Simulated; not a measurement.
`C=[C](F)[AlH][OH]` + `BC` → `C[BH][AlH][OH]` + `C=CF`  (formal exchange of groups at the Al–C bond)

Gas-phase electronic energies from the program, PBE0-D4/def2-TZVP geometries. CCSD(T)/CBS adds triple-zeta CCSD(T) − MP2 to the extrapolated MP2 energy (def2 sets, frozen cores). This one scheme is used for every species. Functionals use def2-TZVPP. Each species was taken in one conformer, which may not be the lowest.

| level | ΔE (kcal/mol) | difference from CCSD(T)/CBS |
| --- | --- | --- |
| PBE-D4 | 7.9 | -1.8 |
| r2SCAN0-D4 | 9.8 | 0.1 |
| revPBE | 7.4 | -2.3 |
| LC-ωPBE | 8.5 | -1.2 |
| MP2/def2-SVP | 9.3 | -0.4 |
| MP2/def2-TZVPP | 11.0 | 1.3 |
| SCS-MP2/def2-TZVPP | 10.8 | 1.1 |
| CCSD/def2-TZVPP | 9.3 | -0.4 |
| HF/def2-QZVPP | 10.5 | 0.8 |
| CCSD/CBS(def2) | 9.5 | -0.2 |
| CCSD(T)/CBS | 9.7 | 0 |

Largest T1 diagnostic among the species: 0.013.

At CCSD(T), def2-SVP lies −1.8 kcal/mol from the extrapolated value and def2-TZVPP −0.2 kcal/mol. Leaving LDA and LC-ωPBE aside and taking each functional with its dispersion term where it has one, the values, not all of them listed here, spread over 2.7 kcal/mol, from PBE-D4 to ωB97M-V.

CCSD(T)/CBS has its own doubt, a few kJ/mol and more with outer-core shells, so smaller differences from it don't rank the levels.

Wall times of runs on species here (6 to 10 atoms): CCSD(T)/def2-SVP single point (4 runs), 0.65 to 3.1 s each; PBE0-D4/def2-TZVP vibrational analysis (4 runs), 30 s to 1.8 min each. They ran on 2 threads of Arm Neoverse V2 or Intel Xeon Platinum 8581C (where recorded). Some hosts were shared, so the times are rough. The program was a development build.
